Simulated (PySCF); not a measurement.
H3F3OSi2 (SMILES F[SiH2]O[SiH](F)F), singlet, at a GFN2-xTB geometry; PySCF with CASSCF(8,9)/STO-3G.

Starting point, a job that works:

PySCF was given this input:
```python
from pyscf import gto, scf, mcscf
import numpy

mol = gto.M(
    atom='''
Si   -1.805184   -0.527225    0.047760
F    -2.484596    0.591361   -0.877126
O    -0.270456   -0.053037    0.224965
Si    1.234350    0.435076    0.033556
F     1.953526    0.249657    1.438638
F     1.983100   -0.603256   -0.910022
H    -2.418337   -0.436226    1.356029
H    -1.840953   -1.765768   -0.701272
H     1.346340    1.776523   -0.456324
''',
    basis='sto-3g',
    charge=0,
    spin=0,
    verbose=3,
)

mf = scf.RHF(mol)
mf.kernel()
mc = mcscf.CASSCF(mf, 9, 8)
mc.fix_spin_(ss=0.0)
mc.kernel()
occ = numpy.linalg.eigvalsh(mc.fcisolver.make_rdm1(mc.ci, mc.ncas, mc.nelecas))[::-1]
ss = mc.fcisolver.spin_square(mc.ci, mc.ncas, mc.nelecas)[0]
print('natural occupations', occ.round(4), ' <S^2>', round(ss, 4))
```

It converges to -941.08217 Eh.

Edit:
```diff
 mf.kernel()
-mc = mcscf.CASSCF(mf, 9, 8)
+mc = mcscf.CASSCF(mf, 42, 8)
 mc.fix_spin_(ss=0.0)
```

### Question
What happens when this is run?

### Answer
The active space reaches past the basis. The run stops with an error: `AssertionError`.

Edit:
```diff
 mc.fix_spin_(ss=0.0)
+mc.max_cycle_macro = 1
 mc.kernel()
```

### Question
Predict the outcome of the edited job.

### Answer
max_cycle_macro is too small. The run doesn't converge: `natural occupations [1.9985e+00 1.9981e+00 1.9958e+00 1.9849e+00 1.4600e-02 4.4000e-03`.

Edit:
```diff
 mf.kernel()
-mc = mcscf.CASSCF(mf, 9, 8)
+mc = mcscf.CASSCF(mf, 8, 9)
 mc.fix_spin_(ss=0.0)
```

### Question
Predict the outcome of the edited job.

### Answer
The numbers of orbitals and electrons are swapped; PySCF takes orbitals first. The run stops with an error: `AssertionError`.
